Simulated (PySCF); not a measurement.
A species of formula C7H11N3 has this rotational fingerprint, computed with PBE0/pcSseg-1 in PySCF (dipole) on a GFN2-xTB geometry, gas phase:

| Property | Result |
| --- | --- |
| Rotational constants | A = 3454, B = 895.8, C = 867.9 MHz |
| Dipole components | \|μa\| = 1.92 D, \|μb\| = 3.74 D, \|μc\| = 1.31 D |
| Inertial defect | -128.18 u·Å² |
| κ | -0.98 |

Task: Which candidate fits, each taken in the one conformer that was computed?
A. `[CH2:1]=[CH:2][n:3]1[n:4][cH:5][n:6][c:7]1[CH:8]([CH3:9])[CH3:10]` with C1–C2–N3–N4 1°, N6–C7–C8–C9 93°
B. `Cc1cnncc1N(C)C`
C. `[CH2:1]=[CH:2][c:3]1[cH:4][n:5][n:6][n:7]1[CH2:8][CH2:9][CH3:10]` with C1–C2–C3–C4 3°, N6–N7–C8–C9 -98°, N7–C8–C9–C10 66°
D. `[CH3:1][CH2:2][c:3]1[cH:4][n:5]([CH:6]2[CH2:7][CH2:8]2)[n:9][n:10]1` with C1–C2–C3–C4 90°, C4–N5–C6–C7 -143°
E. `CC(C)(C)c1nccnn1`
F. `[cH:1]1[cH:2][n:3]([CH:4]2[CH2:5][CH2:6][CH2:7][CH2:8]2)[n:9][n:10]1` with C2–N3–C4–C5 -143°, N3–C4–C5–C6 -130°, C4–C5–C6–C7 33°, C5–C6–C7–C8 -43°, C6–C7–C8–C4 37°

Result: F. It is c1cn(C2CCCC2)nn1, a near-prolate asymmetric top, point group C1. The candidates at the same level (rigid rotor, commonest isotopes):

| SMILES | A (MHz) | B (MHz) | C (MHz) | μa (D) | μb (D) | μc (D) | Δ (u·Å²) | point group | rotor |
| --- | --- | --- | --- | --- | --- | --- | --- | --- | --- |
| Cc1cnncc1N(C)C | 2167 | 1189 | 818.0 | 5.56 | 2.41 | 0.12 | -40.33 | C1 | asymmetric top |
| C=Cc1cnnn1CCC | 1887 | 1121 | 806.2 | 0.18 | 4.57 | 0.49 | -91.71 | C1 | asymmetric top |
| c1cn(C2CCCC2)nn1 | 3454 | 895.8 | 867.9 | 1.92 | 3.74 | 1.31 | -128.18 | C1 | near-prolate asymmetric top |
| C=Cn1ncnc1C(C)C | 2098 | 1113 | 819.6 | 0.57 | 2.63 | 0.31 | -78.23 | C1 | asymmetric top |
| CCc1cn(C2CC2)nn1 | 4527 | 690.4 | 665.8 | 1.36 | 3.94 | 0.60 | -84.64 | C1 | near-prolate asymmetric top |
| CC(C)(C)c1nccnn1 | 2665 | 1052 | 902.2 | 0.63 | 2.10 | 0.05 | -109.98 | C1 | asymmetric top |

`CC(C)(C)c1nccnn1` has A 23 % too low; `CCc1cn(C2CC2)nn1` has A 31 % too high; `C=Cn1ncnc1C(C)C` has A 39 % too low; `Cc1cnncc1N(C)C` has A 37 % too low; `C=Cc1cnnn1CCC` has A 45 % too low. No structure here is proved a minimum.

Timing: 6 timed runs behind this (PBE0/pcSseg-1 NMR shielding; inputs of 21 atoms) took 38 s to 2 min of wall time each (median 74 s), on one thread of various Arm Neoverse processors (where recorded). Some hosts were shared, so the times are rough.
